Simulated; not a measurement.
Calculated with an electronic-structure code (gas phase, PBE0-D4/def2-TZVP geometries, no zero-point term in ΔE). CBS: MP2 limit from def2 TZ/QZ plus the TZ coupled-cluster correction, frozen cores. This one scheme is used for every species. DFT in def2-TZVPP. B3LYP here is the variant with VWN-RPA as its local correlation; programs differ in this. For Ga outer-core shells are correlated without core-valence functions, which leaves a few kJ/mol of doubt a bond. Scalar relativity is left out up to krypton. Each species was taken in one conformer, which may not be the lowest.

`CC(C)(C)OC=O` + `[OH][Ga]([F])[Cl]` → `CC(C)(C)[O][Ga]([F])[Cl]` + `O=CO`  (substitution at a C–O bond)

`CC(C)(C)OC=O`:

Z-matrix (Å, degrees):
```
C
C 1 1.517
H 1 1.092 2 110.6
H 1 1.092 2 109.9 3 119.9
H 1 1.092 2 110.6 3 -120.3
C 2 1.519 1 110.7 3 177.5
C 2 1.519 1 110.7 3 -57.3
O 2 1.464 1 102.9 3 60.1
H 6 1.092 2 109.2 1 59.4
H 6 1.092 2 110.4 1 -59.2
H 6 1.089 2 111.5 1 179.5
H 7 1.088 2 111.5 1 -179.5
H 7 1.092 2 109.2 1 -59.4
H 7 1.092 2 110.4 1 59.2
C 8 1.325 2 121.3 1 180.0
O 15 1.198 8 127.9 2 0.0
H 15 1.102 8 108.3 2 -180.0
```

`[OH][Ga]([F])[Cl]`:

Cartesian coordinates in Å:
```
O 0.311 -0.522 1.255
Ga -0.110 -0.127 -0.408
F -0.426 -1.448 -1.484
Cl -0.250 1.844 -1.161
H 0.474 0.253 1.799
```

`CC(C)(C)[O][Ga]([F])[Cl]`:

Cartesian coordinates in Å:
```
C 1.249 -0.738 0.319
C 0.191 0.322 0.054
C -0.152 0.386 -1.426
C 0.651 1.680 0.559
O -0.991 0.022 0.810
Ga -1.933 -1.447 0.619
F -1.497 -2.685 -0.534
Cl -3.654 -1.789 1.787
H 0.918 -1.716 -0.043
H 2.182 -0.494 -0.194
H 1.455 -0.806 1.390
H -0.944 1.119 -1.599
H -0.485 -0.590 -1.791
H 0.719 0.679 -2.016
H 1.556 1.999 0.038
H -0.128 2.427 0.396
H 0.862 1.633 1.629
```

`O=CO`:

```xyz
5

O    -1.271    0.247    0.328
C    -0.255    0.152   -0.293
O     0.904   -0.298    0.193
H    -0.134    0.424   -1.351
H     0.757   -0.525    1.123
```

| level | ΔE (kJ/mol) |
| --- | --- |
| LDA (SPW92) | -0.9 |
| PBE0-D4 | -2.2 |
| B3LYP-D4 | -3.2 |
| r2SCANh-D4 | -0.2 |
| CAM-B3LYP | 1.6 |
| HF/CBS(def2) | 3.3 |
| MP2/CBS(def2) | 1.4 |
| CCSD/CBS(def2) | 0.3 |

(1) What does CCSD(T)/CBS give? (Best estimate.)

Largest T1 diagnostic among the species: 0.016.

Answers

(1) The calculation gave: +0.2 kJ/mol. The listed levels differ from it by -1.1, -2.4, -3.4, -0.4, 1.4, 3.1, 1.2, 0.1 kJ/mol.

The D4 term adds −4.4 kJ/mol with B3LYP and −2.5 kJ/mol with PBE0; it sums over pairs of atoms, weighted by their polarisabilities, and B3LYP, whose exchange is more repulsive, gets the larger term. At CCSD(T), def2-SVP lies −9.4 kJ/mol from the extrapolated value and def2-TZVPP −1.6 kJ/mol.

CCSD(T)/CBS has its own doubt, a few kJ/mol and more with outer-core shells, so smaller differences from it don't rank the levels.

Wall-clock times of runs on species here (5 to 17 atoms): CCSD(T)/def2-SVP single point (4 runs), 1.2 to 13 s each on 2 threads, plus one NVIDIA H100 GPU for 2 of the runs; PBE0-D4/def2-TZVPP single point (4 runs), 1.6 to 9.5 s each on 2 threads, plus one NVIDIA H100 GPU for 2 of the runs; B3LYP-D4/def2-TZVPP single point (4 runs), 2 to 13 s each on 2 threads, plus one NVIDIA H100 GPU for 2 of the runs; PBE0-D4/def2-TZVP relaxation (4 runs), 11 to 41 s each on 2 threads, plus one NVIDIA H100 GPU for 2 of the runs; CCSD(T)/def2-TZVPP single point (4 runs), 11 to 66 s each on 2 threads, plus one NVIDIA H100 GPU for 2 of the runs; PBE0-D4/def2-TZVP vibrational analysis (2 runs), 51 to 88 s each on 2 threads. They ran on AMD EPYC or AMD EPYC 7R13 (where recorded). Some hosts and some GPUs were shared, so the times are rough. The program was a development build.
